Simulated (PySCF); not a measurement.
A side-by-side comparison of computed properties.

First species: C7H8SSi.
InChI=1S/C7H8SSi/c1-4-7(6-8-3)9-5-2/h1-2,6H,9H2,3H3/b7-6-

Second species: C7H8O2Si.
SMILES with atom numbers: `[O:1]=[CH:2][O:3][C:4]1=[CH:5][C@@:6]2([SiH3:7])[CH:8]=[CH:9][C@@H:10]12` (hydrogens: H11 on C2; H12 on C5; H13, H14, H15 on Si7; H16 on C8; H17 on C9; H18 on C10)

Levels: PBE0/pcSseg-1 for dipole moment, HOMO energy, LUMO energy and HOMO–LUMO gap; GFN2-xTB for rotational constant A and rotational constant C. Geometries: GFN2-xTB. Each species is one conformer at its optimised geometry, gas phase, non-relativistic unless stated; the electronic structure was computed with PySCF and density fitting.

The conformers computed, where there is a choice (atom-mapped SMILES and torsion angles):
- `[CH:1]#[C:2][SiH2:3]/[C:4]([C:5]#[CH:6])=[CH:7]\[S:8][CH3:9]`: C2–Si3–C4–C5 -100°, C4–C7–S8–C9 178°
- `[O:1]=[CH:2][O:3][C:4]1=[CH:5][C@@:6]2([SiH3:7])[CH:8]=[CH:9][C@@H:10]12`: O1–C2–O3–C4 1°, C2–O3–C4–C5 1°

Values for the first species:

- Dipole moment: 2.48 D
- HOMO energy: -6.18 eV
- LUMO energy: -1.14 eV
- HOMO–LUMO gap: 5.04 eV
- Rotational constant A: 1.234 GHz
- Rotational constant C: 0.577 GHz

Q: Estimate the same properties for the second species, and the change in each.

A: 
```json
{"property": "dipole moment", "first": "2.48 D", "second": "1.77 D", "second less first": "-0.71 D"}
{"property": "HOMO energy", "first": "-6.18 eV", "second": "-7.00 eV", "second less first": "-0.82 eV"}
{"property": "LUMO energy", "first": "-1.14 eV", "second": "-0.79 eV", "second less first": "+0.35 eV"}
{"property": "HOMO–LUMO gap", "first": "5.04 eV", "second": "6.21 eV", "second less first": "+1.17 eV"}
{"property": "rotational constant A", "first": "1.234 GHz", "second": "2.257 GHz", "second less first": "+1.023 GHz"}
{"property": "rotational constant C", "first": "0.577 GHz", "second": "0.635 GHz", "second less first": "+0.058 GHz"}
```

On the first: The dipole matches unit charges of opposite sign 0.52 Å apart (1 e·Å = 4.8032 D). A dipole of 2.48 D is allowed in C1, and pure rotational transitions are dipole-allowed.

On the second: In atomic units the dipole is 0.70 e·bohr (1 au = 2.5417 D).

Time and hardware: of two timed runs behind this (PBE0/pcSseg-1 NMR shielding; inputs of 17 to 18 atoms), the shorter took 49 s of wall time and the longer 85 s, on one thread of Arm Neoverse N1 or Arm Neoverse V2. The hosts were shared with other jobs, which can slow a run.
